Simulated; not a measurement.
The gold ion Au3+, configuration [Kr] 4d10 4f14 5s1 5p6 5d9 (not the ground configuration). Calculated with a radial shooting solver on a logarithmic mesh with Libxc functionals: scalar-relativistic Kohn-Sham, PBE, spin-unpolarised, spherical densities, point nucleus.

Local quantities along the radius. ELF = 1/(1 + alpha^2) is the electron localisation function; alpha = (tau - tau_W)/tau_unif compares the Pauli kinetic energy density with that of the uniform gas; r v_xc is r times the local exchange-correlation potential (hartree bohr); 4 pi r^2 rho is in e/bohr; s = |grad rho|/(2 (3 pi^2)^(1/3) rho^(4/3)) is the reduced gradient. tau is taken from the large components.

r (bohr),ELF,alpha,r v_xc,4 pi r^2 rho,s
0.0008626,1.000,0.02195,-0.1352,8.377,0.9819
0.001169,0.999,0.02363,-0.1524,13.10,0.8388
0.001572,0.999,0.02625,-0.1762,19.92,0.7380
0.00213,0.999,0.03052,-0.2086,29.92,0.6664
0.002887,0.999,0.03755,-0.2494,43.54,0.6220
0.003913,0.998,0.04963,-0.2981,60.71,0.6017
0.005303,0.995,0.07192,-0.3529,79.93,0.6044
0.00713,0.987,0.1153,-0.4082,97.19,0.6291
0.009662,0.956,0.2141,-0.4605,108.2,0.6752
0.0131,0.830,0.4523,-0.5006,108.2,0.7242
0.01775,0.520,0.9613,-0.5262,100.2,0.7021
0.02405,0.333,1.415,-0.5543,98.10,0.5014
0.0326,0.475,1.051,-0.6638,115.8,0.2973
0.04383,0.707,0.6431,-0.8134,142.1,0.3122
0.0594,0.699,0.6559,-0.8981,144.5,0.4368
0.0805,0.412,1.196,-0.8964,120.4,0.4498
0.1091,0.429,1.155,-0.9997,121.1,0.2278
0.1479,0.703,0.6493,-1.212,137.4,0.2914
0.1988,0.551,0.9033,-1.189,104.2,0.4927
0.2694,0.294,1.548,-1.119,75.04,0.2605
0.3651,0.669,0.7038,-1.429,89.41,0.2114
0.4948,0.653,0.7294,-1.432,67.50,0.4711
0.6707,0.315,1.473,-1.183,31.62,0.5832
0.9017,0.461,1.082,-1.201,21.24,0.3846
1.222,0.640,0.7494,-1.222,14.91,0.5512
1.656,0.450,1.106,-1.027,6.587,0.9327
2.245,0.157,2.315,-0.7176,1.749,1.735
3.042,0.020,6.935,-0.5156,0.2475,4.028
4.09,0.001,36.43,-0.2892,0.01502,12.76
5.543,0.000,489.7,-0.08193,0.0002236,64.78

On this mesh the ELF has minima near r = 0.024, 0.094, 0.27, 0.78 bohr, which separate the shells, and maxima near 0.051 (0.74), 0.15 (0.70), 0.43 (0.72), 1.2 (0.64).

Run time: the calculation behind this took 0.17 s of wall time on one thread of Arm Neoverse V2. The host was shared with other jobs.
